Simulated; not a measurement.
Reactions of `BC[SiH2]Cl`.

Gas-phase electronic energies from the program, PBE0-D4/def2-TZVP geometries. CCSD(T)/CBS adds triple-zeta CCSD(T) − MP2 to the extrapolated MP2 energy (def2 sets, frozen cores). This one scheme is used for every species. DFT in def2-TZVPP. B3LYP here is the variant with VWN-RPA as its local correlation; programs differ in this. Elements past krypton have def2 core potentials. For Ge, I, Se outer-core shells are correlated without core-valence functions, which leaves a few kJ/mol of doubt a bond. Scalar relativity is left out up to krypton. Each species was taken in one conformer, which may not be the lowest. Close contacts that the SMILES don't draw, and that count in the energies: O···B 1.76 Å in `BC(C)CO`.

```json
{"reaction": "`BC[SiH2]Cl` + `CN[SiH2]Cl` → `BN(C)[SiH2]Cl` + `C[SiH2]Cl`", "B3LYP-D4 (kJ/mol)": "-125", "HF/CBS(def2) (kJ/mol)": "-117", "PBE-D4 (kJ/mol)": "-122", "B2PLYP (kJ/mol)": "-125", "CCSD(T)/CBS(def2) (kJ/mol)": "-124"}
{"reaction": "`BC[SiH2]Cl` + `[OH][Ge]([F])([Cl])[Cl]` → `BC[SiH](F)Cl` + `[OH][GeH]([Cl])[Cl]`", "B3LYP-D4 (kJ/mol)": "-91", "HF/CBS(def2) (kJ/mol)": "-90", "PBE-D4 (kJ/mol)": "-86", "B2PLYP (kJ/mol)": "-90", "CCSD(T)/CBS(def2) (kJ/mol)": "-93"}
{"reaction": "`BC[SiH2]Cl` + `NB(O)Cl` → `BOB(N)Cl` + `C[SiH2]Cl`", "B3LYP-D4 (kJ/mol)": "-109", "HF/CBS(def2) (kJ/mol)": "-118", "PBE-D4 (kJ/mol)": "-99", "B2PLYP (kJ/mol)": "-109", "CCSD(T)/CBS(def2) (kJ/mol)": "-105"}
{"reaction": "`BC[SiH2]Cl` + HI → `Cl[SiH2]CI` + BH₃", "B3LYP-D4 (kJ/mol)": "74", "HF/CBS(def2) (kJ/mol)": "73", "PBE-D4 (kJ/mol)": "82", "B2PLYP (kJ/mol)": "76", "CCSD(T)/CBS(def2) (kJ/mol)": "68"}
{"reaction": "`BC[SiH2]Cl` + `[NH2][AlH2]` → `[AlH2][NH][SiH2]Cl` + `BC`", "B3LYP-D4 (kJ/mol)": "-54", "HF/CBS(def2) (kJ/mol)": "-65", "PBE-D4 (kJ/mol)": "-44", "B2PLYP (kJ/mol)": "-54", "CCSD(T)/CBS(def2) (kJ/mol)": "-52"}
{"reaction": "`BC[SiH2]Cl` + `BN` → `BN[SiH2]Cl` + `BC`", "B3LYP-D4 (kJ/mol)": "-33", "HF/CBS(def2) (kJ/mol)": "-47", "PBE-D4 (kJ/mol)": "-23", "B2PLYP (kJ/mol)": "-34", "CCSD(T)/CBS(def2) (kJ/mol)": "-33"}
{"reaction": "`BC[SiH2]Cl` + HCl → `BCCl` + `[SiH3]Cl`", "B3LYP-D4 (kJ/mol)": "85", "HF/CBS(def2) (kJ/mol)": "74", "PBE-D4 (kJ/mol)": "89", "B2PLYP (kJ/mol)": "85", "CCSD(T)/CBS(def2) (kJ/mol)": "91"}
{"reaction": "`BC[SiH2]Cl` + `CCCO` → `BC(C)CO` + `C[SiH2]Cl`", "B3LYP-D4 (kJ/mol)": "18", "HF/CBS(def2) (kJ/mol)": "45", "PBE-D4 (kJ/mol)": "5", "B2PLYP (kJ/mol)": "17", "CCSD(T)/CBS(def2) (kJ/mol)": "14"}
{"reaction": "`BC[SiH2]Cl` + `O[SiH2][GeH3]` → `BO[SiH2][GeH3]` + `C[SiH2]Cl`", "B3LYP-D4 (kJ/mol)": "-130", "HF/CBS(def2) (kJ/mol)": "-135", "PBE-D4 (kJ/mol)": "-121", "B2PLYP (kJ/mol)": "-130", "CCSD(T)/CBS(def2) (kJ/mol)": "-125"}
{"reaction": "`BC[SiH2]Cl` + `C[SeH]` → `C[Se][SiH2]Cl` + `BC`", "B3LYP-D4 (kJ/mol)": "-50", "HF/CBS(def2) (kJ/mol)": "-46", "PBE-D4 (kJ/mol)": "-51", "B2PLYP (kJ/mol)": "-48", "CCSD(T)/CBS(def2) (kJ/mol)": "-50"}
```

Largest T1 diagnostic: 0.013, for `BO[SiH2][GeH3]`.

Wall times of runs on species here (2 to 14 atoms): PBE-D4/def2-TZVPP single point (26 runs), 0.25 to 4.6 s each; PBE0-D4/def2-TZVPP single point (26 runs), 0.2 to 7 s each; B3LYP-D4/def2-TZVPP single point (26 runs), 0.25 to 11 s each; PBE0-D4/def2-TZVP relaxation (26 runs), 0.65 s to 2 min each; CCSD(T)/def2-TZVPP single point (26 runs), 0.25 s to 4.2 min each; PBE0-D4/def2-TZVP vibrational analysis (23 runs), 1.5 s to 3.3 min each. They ran on 2 to 4 threads of various AMD EPYC, Arm Neoverse and Intel Xeon processors (where recorded). Some hosts were shared, and the program was a development build.
